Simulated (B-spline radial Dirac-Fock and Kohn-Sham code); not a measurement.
## Magnetic form factor of the 3d shell of Ds⁹⁰⁺

System: the Ds⁹⁰⁺ ion in the configuration [Ar] 3d2 (predicted ground configuration).

The computed values come from a radial B-spline solver: Dirac-Fock orbitals of the configuration average with a finite nucleus. ⟨j_K⟩ is the integral of the 3d radial density with the spherical Bessel function j_K(4πsr), s = sin θ/λ.

| s (Å⁻¹) | ⟨j0⟩ | ⟨j2⟩ | ⟨j4⟩ |
| --- | --- | --- | --- |
| 0 | 1.0000 | 0.0000 | 0.0000 |
| 0.05 | 0.9998 | 0.0001 | 0.0000 |
| 0.1 | 0.9991 | 0.0004 | 0.0000 |
| 0.15 | 0.9980 | 0.0008 | 0.0000 |
| 0.2 | 0.9964 | 0.0014 | 0.0000 |
| 0.25 | 0.9944 | 0.0022 | 0.0000 |
| 0.3 | 0.9919 | 0.0032 | 0.0000 |
| 0.35 | 0.9890 | 0.0044 | 0.0000 |
| 0.4 | 0.9857 | 0.0057 | 0.0000 |
| 0.45 | 0.9819 | 0.0072 | 0.0000 |
| 0.5 | 0.9778 | 0.0089 | 0.0000 |
| 0.6 | 0.9681 | 0.0127 | 0.0001 |
| 0.7 | 0.9569 | 0.0171 | 0.0001 |
| 0.8 | 0.9440 | 0.0221 | 0.0002 |
| 0.9 | 0.9297 | 0.0277 | 0.0003 |
| 1 | 0.9139 | 0.0338 | 0.0005 |
| 1.1 | 0.8968 | 0.0403 | 0.0007 |
| 1.2 | 0.8785 | 0.0473 | 0.0010 |
| 1.4 | 0.8383 | 0.0623 | 0.0018 |
| 1.6 | 0.7942 | 0.0783 | 0.0029 |

Radial moments of the shell: ⟨r²⟩ = 0.01221, ⟨r⁴⟩ = 0.0002488, ⟨r⁶⟩ = 7.613e-06 in powers of bohr.
